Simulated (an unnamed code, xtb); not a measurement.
One start relaxed at several levels (xtb for GFN2-xTB, else the unnamed code in def2-TZVP; the unnamed code runs unrestricted): Cl4HSi2 (intended: SMILES Cl[Si](Cl)[SiH](Cl)Cl), torsions set: Cl1-Si2-Si4-Cl5 = 180 deg.

```xyz
7

Cl     1.5695     0.9946    -2.1336
Si     0.3963     1.2820    -0.4930
Cl    -1.3664     2.0267    -1.1892
Si     0.1283    -0.6699     0.7183
Cl    -1.0515    -0.2025     2.2942
Cl    -0.8829    -1.9466    -0.4855
H      1.2069    -1.4843     1.2891
```
Charge 0, spin multiplicity 2.

Bonds are judged by distance (1.2 times the sum of covalent radii, 1.32 for bridging hydrogen, 1.5 where pieces are held stiffly; atoms across a flat four-ring of two O, N, S or halogen bridges, and doubly bridged s-block atoms, are not joined).

The multiplicity alone is fixed; the levels may sit in different spatial states.

```csv
level,first stationary point,lowering from it (kcal/mol),final structure,point group,Cl–Si bonds (Å),Si–Si bonds (Å),Si–H bonds (Å),lowest mode (cm⁻¹),"rough cost (core-s, shared machine)"
GFN2-xTB,very flat minimum (lowest mode 13 cm⁻¹; its symmetry is not resolved),0.0,same bonds,C1,2.023 to 2.042,2.315,1.459,13,-
PBE,minimum,0.0,same bonds,C1,2.061 to 2.076,2.376,1.490,22,400
B3LYP (VWN5),minimum,0.0,same bonds,C1,2.059 to 2.073,2.377,1.475,23,1000
```

GFN2-xTB: Another start of this set ends 1.89 kcal/mol lower at this level (same bonds; that end against this one: sorted bond angles differing by up to 18°; Cl–Si–Si–Cl torsions 61/64/177/179° against 58/61/62/179°; Cs).
GFN2-xTB: This xTB method has no spin polarisation; the multiplicity only sets the occupations.
PBE, B3LYP (VWN5): At the end point <S²> = 0.75.
